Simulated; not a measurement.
[Re(1,7-C2B9H11)(CO)3]- (C₅H₁₁B₉O₃Re⁻), 29 atoms. Hardware: 2 threads of AMD EPYC 7R13 on a shared host and a share (18 GiB) of an NVIDIA H100 80GB HBM3.

In the def2 sets Re takes a core potential; there is no spin–orbit coupling. Correlated methods freeze 17 core orbitals; core or outer-core shells of Re are correlated, in sets that lack core-valence functions. Single mean-field runs in def2-TZVP are fitted with def2-universal-jkfit.

Q: How many basis functions does each of these runs have, and roughly what does it cost? MP2/def2-TZVP, charge -1 singlet, energy, from earlier orbitals; r2SCAN-D4/def2-TZVP, charge -1 singlet, energy, from earlier orbitals; PBE-D4/def2-SVP, charge -1 singlet, relaxation, 14 steps; CCSD(T)/def2-SVP, charge -1 singlet, energy, from earlier orbitals; HF/def2-TZVP, charge -1 singlet, energy, from earlier orbitals; PBE-D4/def2-TZVP, charge -1 singlet, energy and forces, from earlier orbitals; PBE0-D4/def2-TZVP, charge -1 singlet, energy, from earlier orbitals; PBE0-D4/def2-SVP, charge -1 singlet, energy, from earlier orbitals; PBE-D4/def2-SVP, charge -1 singlet, energy, from earlier orbitals.

A: Other jobs shared the machine, so times can vary by a factor of up to 3.

```csv
run,functions,fitting or Cholesky vectors,wall time,peak host memory (GiB)
"HF/def2-TZVP, charge -1 singlet, energy, from earlier orbitals",633,1706,2.7 s,1
"PBE0-D4/def2-SVP, charge -1 singlet, energy, from earlier orbitals",325,3573,2.9 s,1
"PBE-D4/def2-SVP, charge -1 singlet, energy, from earlier orbitals",325,3540,3.1 s,1
"PBE0-D4/def2-TZVP, charge -1 singlet, energy, from earlier orbitals",633,1706,3.8 s,1.1
"PBE-D4/def2-TZVP, charge -1 singlet, energy and forces, from earlier orbitals",633,1706,4.8 s,1.1
"r2SCAN-D4/def2-TZVP, charge -1 singlet, energy, from earlier orbitals",633,1706,4.9 s,1.1
"MP2/def2-TZVP, charge -1 singlet, energy, from earlier orbitals",633,4242,7 s,1.3
"CCSD(T)/def2-SVP, charge -1 singlet, energy, from earlier orbitals",325,3282,35 s,1.7
"PBE-D4/def2-SVP, charge -1 singlet, relaxation, 14 steps",325,3540,58 s,1
```
